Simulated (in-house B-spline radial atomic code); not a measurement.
# Rn40+: [Kr] 4d10

Method: Dirac-Kohn-Sham PBEsol, spherical fractional occupations, Fermi nucleus of rms radius 5.6915 fm. Calculated with a B-spline radial code for spherical atoms.

Screening seen three ways: the hydrogenic charge with the same mean radius, Z_r = [3n² - l(l+1)]/(2<r>), the one with the same energy, Z_e = n√(-2ε), and Slater's rules. Values are occupation-weighted means over j. An effective charge above Z reflects the relativistic contraction of the inner shells.

| shell | electrons | ε (eV) | <r> (bohr) | Z_r | Z_e | Slater |
| --- | --- | --- | --- | --- | --- | --- |
| 1s | 2 | -100030 | 0.01505 | 99.67 | 85.74 | 85.70 |
| 2s | 2 | -19598 | 0.06256 | 95.91 | 75.91 | 81.85 |
| 2p | 6 | -17098 | 0.05733 | 87.21 | 70.90 | 81.85 |
| 3s | 2 | -6083.5 | 0.1617 | 83.47 | 63.44 | 74.75 |
| 3p | 6 | -5361.9 | 0.1634 | 76.49 | 59.56 | 74.75 |
| 3d | 10 | -4583.7 | 0.1493 | 70.34 | 55.06 | 64.85 |
| 4s | 2 | -2576.6 | 0.335 | 71.63 | 55.05 | 58.25 |
| 4p | 6 | -2316.7 | 0.3494 | 65.83 | 52.20 | 58.25 |
| 4d | 10 | -2017.1 | 0.3525 | 59.57 | 48.70 | 46.85 |

The least bound orbital is 4d5/2 at -2002 eV, while the most diffuse is 4p3/2 (<r> = 0.3583 bohr against 0.3555 bohr): energy order and size order differ.

Spin-orbit splittings of the orbital energies (j = l + 1/2 above j = l - 1/2 when positive): 2p 2748 eV, 3p 630 eV, 3d 131.9 eV, 4p 189.8 eV, 4d 38.72 eV.

For the 1s electron the small component carries 10.9 % of the norm, the zero-frequency Breit interaction raises the level by 404.3 eV, self-energy by 267.8 eV, and vacuum polarisation lowers it by 60.74 eV.

The calculation behind this took 0.67 s on one thread (processor not recorded).
